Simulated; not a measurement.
Results of a calculation; reference values are marked as such.
All-electron atom: the rutherfordium ion Rf3+ in [Rn] 5f14 7p1 (not the ground configuration). Code: a radial shooting solver on a logarithmic mesh with Libxc functionals. Model: Dirac Kohn-Sham, XLYP, spin-unpolarised, spherical densities, finite nucleus; open shells fill j = l - 1/2 first; Fermi nuclear charge, rms radius 5.95 fm (estimated from 0.836 A^(1/3) + 0.57 fm).

Unscreened Slater integrals over Kohn-Sham orbitals (eV). Large and small components are both included. Empty in this configuration: 7p3/2.

F0(7p1/2,7p1/2): 7.8887
F0(7p1/2,5f7/2): 10.066
G4(7p1/2,5f7/2): 0.48189
F0(7p1/2,5f5/2): 10.089
G2(7p1/2,5f5/2): 0.51343
F0(7p1/2,6p3/2): 9.5902
G2(7p1/2,6p3/2): 0.87574
F0(7p1/2,7p3/2): 7.2787
G2(7p1/2,7p3/2): 3.6531
F0(5f7/2,5f7/2): 26.038
F2(5f7/2,5f7/2): 12.971
F4(5f7/2,5f7/2): 8.5058
F6(5f7/2,5f7/2): 6.2622
F0(5f7/2,5f5/2): 26.411
F2(5f7/2,5f5/2): 13.162
F4(5f7/2,5f5/2): 8.6364
G2(5f7/2,5f5/2): 13.134
G4(5f7/2,5f5/2): 8.6215
G6(5f7/2,5f5/2): 6.3504
F0(5f7/2,6p3/2): 18.941
F2(5f7/2,6p3/2): 7.7643
G2(5f7/2,6p3/2): 4.3876
G4(5f7/2,6p3/2): 3.3347
F0(5f7/2,7p3/2): 8.8587
F2(5f7/2,7p3/2): 1.5546
G2(5f7/2,7p3/2): 0.42399
G4(5f7/2,7p3/2): 0.38119
F0(5f5/2,5f5/2): 26.801
F2(5f5/2,5f5/2): 13.375
F4(5f5/2,5f5/2): 8.7846
F0(5f5/2,6p3/2): 19.065
F2(5f5/2,6p3/2): 7.6492
G2(5f5/2,6p3/2): 4.1321
G4(5f5/2,6p3/2): 3.1704
F0(5f5/2,7p3/2): 8.8772
F2(5f5/2,7p3/2): 1.5110
G2(5f5/2,7p3/2): 0.40909
G4(5f5/2,7p3/2): 0.36764
F0(6p3/2,6p3/2): 16.282
F2(6p3/2,6p3/2): 8.9297
F0(6p3/2,7p3/2): 8.4792
F2(6p3/2,7p3/2): 2.3774
G0(6p3/2,7p3/2): 0.44777
G2(6p3/2,7p3/2): 0.63547
F0(7p3/2,7p3/2): 6.8364
F2(7p3/2,7p3/2): 3.7890

Time and hardware: the run behind this took 0.21 s on one thread (processor not recorded).
